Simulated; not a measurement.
The gradient vanishes at this geometry of H9Si4 (point group C2v).

```xyz
13

Si     1.7897     1.0332     0.0000
Si    -0.2374    -0.1369     0.0000
Si    -2.1037     1.4472     0.0000
Si     0.2010    -2.5453     0.0000
H      3.1077     1.7934     0.0001
H      2.4720    -0.3654    -0.0001
H      0.9206     2.3239    -0.0001
H     -3.1713     2.5243    -0.0001
H     -3.0098     0.2238     0.0000
H     -0.8797     2.3816     0.0001
H      0.5996    -4.0086    -0.0001
H     -1.3116    -2.7181     0.0000
H      1.6225    -1.9531     0.0001
```
Charge 0, spin multiplicity 2.

Problem. Minimum or saddle, according to PBE/def2-TZVP, unrestricted?

Solution. Saddle of order 5, 1519i, 1268i, 1176i, 129i, 54i cm⁻¹. Vibrational wavenumbers (cm⁻¹): 1519i, 1268i, 1176i, 129i, 54i, 68, 114, 123, 175, 218, 249, 284 (the lowest ones). The lowest imaginary mode moves mainly H13, H10, H12, H9, H8. Stepping along it and relaxing lowers the energy by 788.3 kJ/mol: the bonds are kept (that point against this one: Si–Si 2.34 against 2.34/2.45 Å; H–Si 1.50 against 1.52 Å and longer; sorted bond angles differing by up to 68°, perhaps another electronic state), and the point group is then C3v (minimum). At the final point <S²> = 0.75. At the first point: <S²> is 1.89 against 0.75 for a pure state, so the energy is that of a mixture of spin states. So large a drop along so stiff a mode may mean that the electronic configuration changes on the way.
